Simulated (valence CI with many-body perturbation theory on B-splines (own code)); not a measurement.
Which ion has this spectrum?

A relativistic CI+MBPT calculation for an atom or ion with 21 electrons gives these levels (cm⁻¹):

| J | Parity | E | g |
| --- | --- | --- | --- |
| 3/2 | even | 0 | 0.75 |
| 5/2 | even | 1335794 | 1.05 |
| 3/2 | even | 1396899 | 1.14 |
| 9/2 | even | 1426459 | 1.01 |
| 7/2 | even | 1437702 | 1.02 |
| 1/2 | even | 1452219 | 1.76 |
| 5/2 | even | 1706932 | 1.19 |
| 7/2 | even | 2754769 | 1.13 |
| 9/2 | even | 2802282 | 1.12 |
| 3/2 | even | 2861929 | 1.08 |
| 1/2 | even | 2891864 | 1.54 |
| 11/2 | even | 2892186 | 1.07 |
| 5/2 | even | 2898178 | 1.32 |
| 7/2 | even | 2992453 | 1.07 |

The energies are calculated, and their last digits are not significant.

Problem. Which is it?
A. Th69+
B. Ac68+
C. Ra67+
D. U71+

Solution. B. Ac68+, ground level (3d3/2^3) J=3/2.

Cost: the run behind this took 13 s (wall time) on one thread of Intel Xeon at 2.3 GHz. The host was shared with other jobs.
